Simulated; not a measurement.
## Nudged elastic band run: CH$_{6}$BFO

input.yaml

```yaml
crystal:
  periodic: [false, false, false]
  atoms:
    - { symbol: B, position_ang: [0.168596, -0.118658, -0.00506] }
    - { symbol: F, position_ang: [-0.431787, 0.60382, 1.009182] }
    - { symbol: H, position_ang: [1.355053, 0.054597, -0.134683] }
    - { symbol: H, position_ang: [-0.505739, -0.272821, -1.00041] }
    - { symbol: O, position_ang: [0.102897, -1.679966, 0.720277] }
    - { symbol: C, position_ang: [-0.640215, -2.688337, 0.02301] }
    - { symbol: H, position_ang: [-0.101196, -2.87758, -0.904281] }
    - { symbol: H, position_ang: [-0.663689, -3.597283, 0.629021] }
    - { symbol: H, position_ang: [-1.651935, -2.342644, -0.206701] }
    - { symbol: H, position_ang: [-0.342183, -1.455327, 1.554644] }
basis:
  gaussian: { orbitals: "6-31G*" }
hamiltonian:
  xc: pbe0
neb:
  order_check: false
  images: 5
  f_tol: 0.03
  max_iterations: 60
  final_atoms:
    - { symbol: B, position_ang: [0.18541835, -0.28254076, -0.7942952] }
    - { symbol: F, position_ang: [-0.20788195, -1.43037721, 2.79511166] }
    - { symbol: H, position_ang: [0.78432583, 0.71175231, -0.50545689] }
    - { symbol: H, position_ang: [-0.24837221, -0.50747477, -1.89210473] }
    - { symbol: O, position_ang: [0.00106093, -1.18003504, 0.196528] }
    - { symbol: C, position_ang: [-0.69606696, -2.41044561, 0.00783116] }
    - { symbol: H, position_ang: [0.02069596, -3.23168181, 0.09039843] }
    - { symbol: H, position_ang: [-1.43214174, -2.49841936, 0.80843705] }
    - { symbol: H, position_ang: [-1.18026569, -2.43321139, -0.97224249] }
    - { symbol: H, position_ang: [0.06302948, -1.11176535, 1.95079202] }
  initial_path:
    images:
      - { positions_ang: [[0.168596, -0.118658, -0.00506], [-0.431787, 0.60382, 1.009182], [1.355053, 0.054597, -0.134683], [-0.505739, -0.272821, -1.00041], [0.102897, -1.679966, 0.720277], [-0.640215, -2.688337, 0.02301], [-0.101196, -2.87758, -0.904281], [-0.663689, -3.597283, 0.629021], [-1.651935, -2.342644, -0.206701], [-0.342183, -1.455327, 1.554644]] }
      - { positions_ang: [[0.10509671, -0.07896476, -0.01267265], [-0.31428384, 0.41673251, 1.21964939], [1.24611651, 0.03840136, -0.28561135], [-0.68088027, -0.1936112, -0.88602209], [0.08926899, -1.65494539, 0.6652577], [-0.6087859, -2.70190484, -0.00591574], [-0.01440821, -3.1137974, -0.61932121], [-0.93238644, -3.39863966, 0.58203551], [-1.36893783, -2.3883071, -0.50924904], [-0.2309977, -1.29916252, 1.53684848]] }
      - { positions_ang: [[0.04159742, -0.03927153, -0.02028531], [-0.19678068, 0.22964501, 1.43011678], [1.13718001, 0.02220572, -0.4365397], [-0.85602154, -0.11440139, -0.77163418], [0.07564097, -1.62992477, 0.61023839], [-0.5773568, -2.71547267, -0.03484148], [0.07237957, -3.35001481, -0.33436141], [-1.20108388, -3.19999633, 0.53505001], [-1.08594066, -2.43397019, -0.81179707], [-0.11981241, -1.14299804, 1.51905296]] }
      - { positions_ang: [[-0.02190187, 0.00042171, -0.02789796], [-0.07927753, 0.04255752, 1.64058417], [1.02824352, 0.00601008, -0.58746805], [-1.03116281, -0.03519159, -0.65724627], [0.06201296, -1.60490416, 0.55521909], [-0.5459277, -2.72904051, -0.06376722], [0.15916736, -3.58623221, -0.04940162], [-1.46978133, -3.00135299, 0.48806452], [-0.80294348, -2.47963329, -1.11434511], [-0.00862711, -0.98683356, 1.50125744]] }
      - { positions_ang: [[0.04720487, -0.09389912, -0.28336371], [-0.12214567, -0.44842073, 2.02542666], [0.94693762, 0.24125749, -0.560131], [-0.77023261, -0.19261932, -1.06886576], [0.04169562, -1.46328112, 0.43565539], [-0.59597412, -2.62284221, -0.03990109], [0.11301023, -3.46804874, -0.0028016], [-1.4572348, -2.83370845, 0.59485537], [-0.92871755, -2.46415932, -1.06697757], [0.01525842, -1.02847749, 1.6511023]] }
      - { positions_ang: [[0.11631161, -0.18821994, -0.53882945], [-0.16501381, -0.93939897, 2.41026916], [0.86563173, 0.4765049, -0.53279394], [-0.50930241, -0.35004704, -1.48048524], [0.02137828, -1.32165808, 0.3160917], [-0.64602054, -2.51664391, -0.01603497], [0.06685309, -3.34986528, 0.04379841], [-1.44468827, -2.66606391, 0.70164621], [-1.05449162, -2.44868535, -1.01961003], [0.03914395, -1.07012142, 1.80094716]] }
      - { positions_ang: [[0.18541835, -0.28254076, -0.7942952], [-0.20788195, -1.43037721, 2.79511166], [0.78432583, 0.71175231, -0.50545689], [-0.24837221, -0.50747477, -1.89210473], [0.00106093, -1.18003504, 0.196528], [-0.69606696, -2.41044561, 0.00783116], [0.02069596, -3.23168181, 0.09039843], [-1.43214174, -2.49841936, 0.80843705], [-1.18026569, -2.43321139, -0.97224249], [0.06302948, -1.11176535, 1.95079202]] }
```

Launched with:

```bash
$ dft run input.yaml --threads 1 --pin off --max-ram 2048MiB --backend cpu --events-out ev --progress --plain --runs-dir out
```

Output, in part (warnings, iteration lines):

```
NEB end point (image 0): max|allowed force component| = 2.081e-2 eV/Å (the criterion of neb.relax_end_points is 1.000e-2)
NEB end point (image 6): max|allowed force component| = 1.363e-2 eV/Å (the criterion of neb.relax_end_points is 1.000e-2)
NEB iter   1: max|band force component| = 4.579e1 eV/Å  barrier→ = 7.0181 eV  barrier← = 6.5971 eV  Δτ_max = 0.1984 Å  (164 SCF iters)
NEB iter   2: max|band force component| = 5.293e0 eV/Å  barrier→ = 1.6937 eV  barrier← = 1.2727 eV  Δτ_max = 0.1961 Å  (142 SCF iters)
NEB iter   3: max|band force component| = 2.401e0 eV/Å  barrier→ = 1.0022 eV  barrier← = 0.5812 eV  Δτ_max = 0.1553 Å  (131 SCF iters)
NEB iter   4: max|band force component| = 2.716e0 eV/Å  barrier→ = 0.9495 eV  barrier← = 0.5285 eV  Δτ_max = 0.0792 Å  (129 SCF iters)
NEB iter   5: max|band force component| = 5.978e-1 eV/Å  barrier→ = 0.8489 eV  barrier← = 0.4280 eV  Δτ_max = 0.1581 Å  (125 SCF iters)
NEB iter   6: max|band force component| = 7.395e-1 eV/Å  barrier→ = 0.7737 eV  barrier← = 0.3527 eV  Δτ_max = 0.0792 Å  (132 SCF iters)
NEB iter   7: max|band force component| = 1.325e0 eV/Å  barrier→ = 0.6985 eV  barrier← = 0.2776 eV  Δτ_max = 0.0395 Å  (131 SCF iters)
NEB iter   8: max|band force component| = 1.188e0 eV/Å  barrier→ = 0.6607 eV  barrier← = 0.2397 eV  Δτ_max = 0.0792 Å  (127 SCF iters)
NEB iter   9: max|band force component| = 1.023e0 eV/Å  barrier→ = 0.6309 eV  barrier← = 0.2099 eV  Δτ_max = 0.0795 Å  (126 SCF iters)
NEB iter  10: max|band force component| = 7.788e-1 eV/Å  barrier→ = 0.5485 eV  barrier← = 0.1275 eV  Δτ_max = 0.0800 Å  (126 SCF iters)
NEB iter  11: max|band force component| = 7.368e-1 eV/Å  barrier→ = 0.5512 eV  barrier← = 0.1303 eV  Δτ_max = 0.0792 Å  (129 SCF iters)
NEB iter  12: max|band force component| = 6.336e-1 eV/Å  barrier→ = 0.5476 eV  barrier← = 0.1267 eV  Δτ_max = 0.1586 Å  (128 SCF iters)
NEB iter  13: max|band force component| = 1.582e0 eV/Å  barrier→ = 0.5618 eV  barrier← = 0.1408 eV  Δτ_max = 0.0793 Å  (130 SCF iters)
NEB iter  14: max|band force component| = 8.008e-1 eV/Å  barrier→ = 0.5626 eV  barrier← = 0.1417 eV  Δτ_max = 0.0793 Å  (125 SCF iters)
NEB iter  15: max|band force component| = 1.992e-1 eV/Å  barrier→ = 0.5720 eV  barrier← = 0.1510 eV  CI = image 4  Δτ_max = 0.1536 Å  (120 SCF iters)
NEB iter  16: max|band force component| = 1.875e0 eV/Å  barrier→ = 0.7343 eV  barrier← = 0.3133 eV  CI = image 5  Δτ_max = 0.0794 Å  (127 SCF iters)
NEB iter  17: max|band force component| = 1.316e0 eV/Å  barrier→ = 0.5919 eV  barrier← = 0.1709 eV  CI = image 5  Δτ_max = 0.1525 Å  (127 SCF iters)
NEB iter  18: max|band force component| = 6.170e-1 eV/Å  barrier→ = 0.5374 eV  barrier← = 0.1165 eV  CI = image 4  Δτ_max = 0.1548 Å  (127 SCF iters)
NEB iter  19: max|band force component| = 3.243e-1 eV/Å  barrier→ = 0.5313 eV  barrier← = 0.1103 eV  CI = image 4  Δτ_max = 0.1690 Å  (126 SCF iters)
NEB iter  20: max|band force component| = 3.218e-1 eV/Å  barrier→ = 0.5331 eV  barrier← = 0.1122 eV  CI = image 4  Δτ_max = 0.1913 Å  (118 SCF iters)
NEB iter  21: max|band force component| = 5.524e-1 eV/Å  barrier→ = 0.5256 eV  barrier← = 0.1046 eV  CI = image 4  Δτ_max = 0.0954 Å  (125 SCF iters)
NEB iter  22: max|band force component| = 2.737e-1 eV/Å  barrier→ = 0.5208 eV  barrier← = 0.0998 eV  CI = image 4  Δτ_max = 0.1929 Å  (125 SCF iters)
NEB iter  23: max|band force component| = 4.112e-1 eV/Å  barrier→ = 0.5089 eV  barrier← = 0.0879 eV  CI = image 4  Δτ_max = 0.0963 Å  (130 SCF iters)
NEB iter  24: max|band force component| = 2.255e0 eV/Å  barrier→ = 0.5409 eV  barrier← = 0.1199 eV  CI = image 5  Δτ_max = 0.0484 Å  (124 SCF iters)
NEB iter  25: max|band force component| = 2.425e0 eV/Å  barrier→ = 0.5302 eV  barrier← = 0.1092 eV  CI = image 5  Δτ_max = 0.0964 Å  (125 SCF iters)
NEB iter  26: max|band force component| = 7.982e-1 eV/Å  barrier→ = 0.5438 eV  barrier← = 0.1228 eV  CI = image 4  Δτ_max = 0.1911 Å  (122 SCF iters)
NEB iter  27: max|band force component| = 3.337e-1 eV/Å  barrier→ = 0.4988 eV  barrier← = 0.0778 eV  CI = image 4  Δτ_max = 0.1931 Å  (124 SCF iters)
NEB iter  28: max|band force component| = 3.639e-1 eV/Å  barrier→ = 0.5031 eV  barrier← = 0.0822 eV  CI = image 4  Δτ_max = 0.1895 Å  (124 SCF iters)
NEB iter  29: max|band force component| = 6.161e-1 eV/Å  barrier→ = 0.5123 eV  barrier← = 0.0913 eV  CI = image 4  Δτ_max = 0.0964 Å  (123 SCF iters)
NEB iter  30: max|band force component| = 2.893e-1 eV/Å  barrier→ = 0.4922 eV  barrier← = 0.0712 eV  CI = image 4  Δτ_max = 0.1903 Å  (126 SCF iters)
NEB iter  31: max|band force component| = 3.909e-1 eV/Å  barrier→ = 0.4937 eV  barrier← = 0.0727 eV  CI = image 4  Δτ_max = 0.0956 Å  (121 SCF iters)
NEB iter  32: max|band force component| = 8.797e-1 eV/Å  barrier→ = 0.4961 eV  barrier← = 0.0751 eV  CI = image 4  Δτ_max = 0.0478 Å  (119 SCF iters)
NEB iter  33: max|band force component| = 1.781e-1 eV/Å  barrier→ = 0.4951 eV  barrier← = 0.0741 eV  CI = image 4  Δτ_max = 0.0956 Å  (116 SCF iters)
NEB iter  34: max|band force component| = 1.979e-1 eV/Å  barrier→ = 0.5053 eV  barrier← = 0.0843 eV  CI = image 4  Δτ_max = 0.0953 Å  (117 SCF iters)
NEB iter  35: max|band force component| = 1.217e-1 eV/Å  barrier→ = 0.5078 eV  barrier← = 0.0869 eV  CI = image 4  Δτ_max = 0.0477 Å  (120 SCF iters)
NEB iter  36: max|band force component| = 9.949e-2 eV/Å  barrier→ = 0.5106 eV  barrier← = 0.0896 eV  CI = image 4  Δτ_max = 0.0238 Å  (117 SCF iters)
NEB iter  37: max|band force component| = 1.131e-1 eV/Å  barrier→ = 0.5127 eV  barrier← = 0.0917 eV  CI = image 4  Δτ_max = 0.0238 Å  (117 SCF iters)
NEB iter  38: max|band force component| = 9.248e-2 eV/Å  barrier→ = 0.5139 eV  barrier← = 0.0929 eV  CI = image 4  Δτ_max = 0.0477 Å  (116 SCF iters)
NEB iter  39: max|band force component| = 2.473e-1 eV/Å  barrier→ = 0.5198 eV  barrier← = 0.0989 eV  CI = image 4  Δτ_max = 0.0238 Å  (116 SCF iters)
NEB iter  40: max|band force component| = 1.426e-1 eV/Å  barrier→ = 0.5197 eV  barrier← = 0.0987 eV  CI = image 4  Δτ_max = 0.0477 Å  (119 SCF iters)
NEB iter  41: max|band force component| = 1.295e-1 eV/Å  barrier→ = 0.5222 eV  barrier← = 0.1012 eV  CI = image 4  Δτ_max = 0.0951 Å  (116 SCF iters)
NEB iter  42: max|band force component| = 6.813e-2 eV/Å  barrier→ = 0.5256 eV  barrier← = 0.1047 eV  CI = image 4  Δτ_max = 0.0949 Å  (120 SCF iters)
NEB iter  43: max|band force component| = 5.092e-1 eV/Å  barrier→ = 0.5293 eV  barrier← = 0.1084 eV  CI = image 4  Δτ_max = 0.0477 Å  (123 SCF iters)
NEB iter  44: max|band force component| = 3.555e-1 eV/Å  barrier→ = 0.5298 eV  barrier← = 0.1088 eV  CI = image 4  Δτ_max = 0.0950 Å  (118 SCF iters)
NEB iter  45: max|band force component| = 4.001e-1 eV/Å  barrier→ = 0.5361 eV  barrier← = 0.1151 eV  CI = image 4  Δτ_max = 0.0477 Å  (119 SCF iters)
NEB iter  46: max|band force component| = 1.422e-1 eV/Å  barrier→ = 0.5307 eV  barrier← = 0.1097 eV  CI = image 4  Δτ_max = 0.0951 Å  (114 SCF iters)
NEB iter  47: max|band force component| = 2.867e-1 eV/Å  barrier→ = 0.5316 eV  barrier← = 0.1107 eV  CI = image 4  Δτ_max = 0.0476 Å  (121 SCF iters)
NEB iter  48: max|band force component| = 1.756e-1 eV/Å  barrier→ = 0.5309 eV  barrier← = 0.1099 eV  CI = image 4  Δτ_max = 0.0949 Å  (123 SCF iters)
NEB iter  49: max|band force component| = 1.509e-1 eV/Å  barrier→ = 0.5287 eV  barrier← = 0.1078 eV  CI = image 4  Δτ_max = 0.0950 Å  (122 SCF iters)
NEB iter  50: max|band force component| = 1.267e-1 eV/Å  barrier→ = 0.5256 eV  barrier← = 0.1047 eV  CI = image 4  Δτ_max = 0.0955 Å  (120 SCF iters)
NEB iter  51: max|band force component| = 1.718e-1 eV/Å  barrier→ = 0.5222 eV  barrier← = 0.1012 eV  CI = image 4  Δτ_max = 0.0950 Å  (120 SCF iters)
NEB iter  52: max|band force component| = 2.615e-1 eV/Å  barrier→ = 0.5196 eV  barrier← = 0.0986 eV  CI = image 4  Δτ_max = 0.1911 Å  (121 SCF iters)
NEB iter  53: max|band force component| = 6.153e-1 eV/Å  barrier→ = 0.5339 eV  barrier← = 0.1129 eV  CI = image 4  Δτ_max = 0.0957 Å  (124 SCF iters)
NEB iter  54: max|band force component| = 2.604e-1 eV/Å  barrier→ = 0.5106 eV  barrier← = 0.0896 eV  CI = image 4  Δτ_max = 0.0956 Å  (122 SCF iters)
NEB iter  55: max|band force component| = 6.002e-1 eV/Å  barrier→ = 0.5126 eV  barrier← = 0.0917 eV  CI = image 4  Δτ_max = 0.0478 Å  (127 SCF iters)
NEB iter  56: max|band force component| = 5.711e-1 eV/Å  barrier→ = 0.5099 eV  barrier← = 0.0890 eV  CI = image 4  Δτ_max = 0.0952 Å  (119 SCF iters)
NEB iter  57: max|band force component| = 5.254e-1 eV/Å  barrier→ = 0.4974 eV  barrier← = 0.0764 eV  CI = image 4  Δτ_max = 0.1907 Å  (123 SCF iters)
NEB iter  58: max|band force component| = 3.715e-1 eV/Å  barrier→ = 0.4816 eV  barrier← = 0.0607 eV  CI = image 4  Δτ_max = 0.1988 Å  (121 SCF iters)
NEB iter  59: max|band force component| = 3.448e-1 eV/Å  barrier→ = 0.4680 eV  barrier← = 0.0470 eV  CI = image 4  Δτ_max = 0.1963 Å  (121 SCF iters)
NEB iter  60: max|band force component| = 4.163e-1 eV/Å  barrier→ = 0.4641 eV  barrier← = 0.0432 eV  CI = image 4  Δτ_max = 0.0998 Å  (123 SCF iters)
Error: NEB band did not converge after 60 iterations: max|band force component| = 4.16e-1 eV/Å (threshold 3.0e-2); raise `neb.max_iterations` in a new run, which can start from the last band evaluated (`neb.initial_path`, with `crystal.atoms` and `neb.final_atoms` set to its first and last images), …
```

It did not converge within its limit. The band didn't meet its force threshold, so its energies are provisional: the largest band force was still 0.42 eV/Å, and over the last iterations the top moved between 0.46 and 0.48 eV. Neighbouring images lie up to 2.8 Å apart, so the band is torn or far too coarse. The orbitals stay closed-shell, which can raise the energy where a bond breaks towards radicals; this wasn't checked here.

Final band (atoms are numbered from 1 in the order of the input):

| image | path coordinate (Å) | energy (eV) | B1–F2 (Å) | O5–H10 (Å) | F2–H10 (Å) |
| --- | --- | --- | --- | --- | --- |
| 0 | 0.00 | 0.00 | 1.38 | 0.97 | 2.13 |
| 1 | 2.65 | 0.06 | 1.37 | 0.97 | 2.46 |
| 2 | 5.30 | 0.07 | 1.38 | 0.97 | 2.25 |
| 3 | 7.95 | 0.08 | 1.40 | 0.98 | 1.91 |
| 4 | 10.60 | 0.46 | 3.54 | 1.85 | 0.94 |
| 5 | 13.42 | 0.42 | 3.80 | 1.76 | 0.94 |
| 6 | 16.25 | 0.42 | 3.79 | 1.76 | 0.94 |

Run time: 9.3 min on 1 thread of Arm Neoverse V2 (shared host), peak memory 0.14 GiB.
